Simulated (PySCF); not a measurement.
Constitutional and geometric isomers with formula H6O2Si3. Isolated molecules, 0 K electronic values unless said otherwise. One relaxed conformer stands for each flexible species; it need not be the lowest. Strings in code marks are SMILES.

Level of theory: PBE-D3(BJ)/def2-TZVP // B3LYP-D3(BJ)/def2-TZVP (PySCF). Delta-SCF ions had no search for a lower state. Excitations are Tamm–Dancoff values on a coarser integration grid. The basis has no diffuse functions, so Rydberg states are missing or too high.

```
species                                                                      S1 excitation (TDA) (eV)  HOMO (eV)  T1 excitation (TDA) (eV)  LUMO (eV)  vertical ionisation energy (Delta-SCF) (eV)  S1 oscillator strength
---------------------------------------------------------------------------  ------------------------  ---------  ------------------------  ---------  -------------------------------------------  ----------------------
`O1[SiH2]O[SiH2][SiH2]1`                                                                          [?]      -6.74                       [?]        [?]                                            –                     [?]
`O([SiH2][SiH3])[SiH]=O` (O–Si–O–Si torsion 0°, Si–O–Si–Si torsion 0°)                            [?]      -6.90                      4.63      -2.05                                            –                   0.000
`[SiH3][SiH2][Si](O)=O` (Si–Si–O–H torsion -178°, O–Si–Si–Si torsion -108°)                      4.23      -6.49                       [?]      -2.43                                            –                   0.014
`[SiH2]1[SiH]([SiH2]O1)O` (H–O–Si–Si torsion 44°)                                                4.19      -5.95                      3.63      -2.00                                         8.66                   0.010
`O[Si@@]1([SiH3])O[SiH2]1` (H–O–Si–Si torsion 178°)                                               [?]      -5.55                      3.31      -1.73                                         8.34                   0.008
`O=[Si]([SiH3])[SiH2]O` (Si–Si–Si–O torsion 1°, Si–Si–O–H torsion -179°)                         2.82      -5.90                      2.33      -3.29                                         8.71                   0.000
`O[Si@@H]1O[SiH2][SiH2]1` (H–O–Si–Si torsion 179°)                                               5.03        [?]                      4.45      -1.49                                          [?]                   0.005
`O[SiH](O)[SiH]=[SiH2]`                                                                          4.03      -5.25                      1.69      -2.83                                          [?]                     [?]
```

Task: Fill in the missing entries.

Result: 
- `O1[SiH2]O[SiH2][SiH2]1`, S1 excitation (TDA) (eV): 5.45
- `O1[SiH2]O[SiH2][SiH2]1`, T1 excitation (TDA) (eV): 4.77
- `O1[SiH2]O[SiH2][SiH2]1`, LUMO (eV): -1.57
- `O1[SiH2]O[SiH2][SiH2]1`, S1 oscillator strength: 0.017
- `O([SiH2][SiH3])[SiH]=O` (O–Si–O–Si torsion 0°, Si–O–Si–Si torsion 0°), S1 excitation (TDA) (eV): 4.96
- `[SiH3][SiH2][Si](O)=O` (Si–Si–O–H torsion -178°, O–Si–Si–Si torsion -108°), T1 excitation (TDA) (eV): 3.83
- `O[Si@@]1([SiH3])O[SiH2]1` (H–O–Si–Si torsion 178°), S1 excitation (TDA) (eV): 4.52
- `O[Si@@H]1O[SiH2][SiH2]1` (H–O–Si–Si torsion 179°), HOMO (eV): -6.28
- `O[Si@@H]1O[SiH2][SiH2]1` (H–O–Si–Si torsion 179°), vertical ionisation energy (Delta-SCF) (eV): 9.00
- `O[SiH](O)[SiH]=[SiH2]`, vertical ionisation energy (Delta-SCF) (eV): 7.84
- `O[SiH](O)[SiH]=[SiH2]`, S1 oscillator strength: 0.251
